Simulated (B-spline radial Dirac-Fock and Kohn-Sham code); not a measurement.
In the model described below, an N6 (4f5/2) vacancy in the No atom, 1s2 2s2 2p6 3s2 3p6 3d10 4s2 4p6 4d10 4f14 5s2 5p6 5d10 5f14 6s2 6p6 7s2, lives for 0.66 fs, which corresponds to a natural width of 0.997 eV. Out of 1000 such holes, about 0.31 decay by emitting a photon, 1 by a Coster-Kronig transition that moves the hole within the N shell, and the rest by ordinary Auger emission. The strongest X-ray line is N6-O4 at 478.4 eV, with 94 % of the radiative rate. The strongest electron group is N6-O5O6 near 469 eV, with 15 % of the non-radiative rate.

Method: independent-particle rates on relativistic LDA orbitals of the hole state (multipoles up to L = 3, Coulomb Auger matrix elements, transition energies from Dirac-Fock). Computed with a radial atomic solver.
